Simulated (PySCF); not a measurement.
BClFHO, SMILES OB(F)Cl. Atoms are numbered in the order given.

```xyz
5

B     -0.0134    -0.4292     0.0000
F     -1.2007    -1.0284     0.0000
Cl     0.0520     1.3302     0.0000
O      1.1264    -1.1395     0.0000
H      0.9777    -2.0954     0.0000
```

Geometry: B3LYP-D3(BJ)/def2-SVP. One conformer was computed; it need not be the lowest.

All values below come from HF/def2-TZVPD (PySCF).

Mulliken values depend strongly on the basis, most of all with diffuse functions as here. Atomic charges (e):

```tsv
atom	Mulliken	IAO	meta-Löwdin
B1	0.74	0.75	0.69
F2	-0.33	-0.39	-0.37
Cl3	-0.31	[?]	-0.13
O4	-0.45	[?]	-0.56
H5	0.35	[?]	0.37
```

**Question.** Some entries are withheld; supply them. (An estimate is asked for; the answer gives what the named calculation found.)

**Answer.** 
- Cl3, IAO: -0.13
- O4, IAO: -0.61
- H5, IAO: 0.39
